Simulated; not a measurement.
Program: an electronic-structure code. Geometries: PBE0-D4/def2-TZVP. ΔE: electronic, gas phase. CCSD(T)/CBS is the MP2 limit (def2-TZVPP, def2-QZVPP) plus CCSD(T) − MP2 in def2-TZVPP, frozen cores. Each species was taken in one conformer, which may not be the lowest.

`CNCNC` + `[CH2]1[NH][AlH]1` → `C[N]1[CH2][AlH]1` + `CNCN`  (substitution at a C–N bond)

| level | ΔE (kcal/mol) |
| --- | --- |
| SCS-MP2/def2-QZVPP | -3.4 |
| HF/CBS(def2) | -2.4 |

**Question.** What does CCSD(T)/CBS give? (Estimate.)

**Answer.** The program gave: -3.1 kcal/mol. The listed levels differ from it by -0.3, 0.7 kcal/mol.

Largest T1 diagnostic among the species: 0.015.

In def2-TZVPP, CCSD(T) changes the Hartree–Fock value by −0.9 kcal/mol (the triples alone add −0.3 kcal/mol) and MP2 changes it by −1.4 kcal/mol.

CCSD(T)/CBS has its own doubt, a few kJ/mol and more with outer-core shells, so smaller differences from it don't rank the levels.

Wall times of runs on species here: CCSD(T)/def2-TZVPP single point (4 runs), 11 s to 8.4 min each. They ran on 2 to 4 threads of various Arm Neoverse and Intel Xeon processors. Shared hosts; development build.
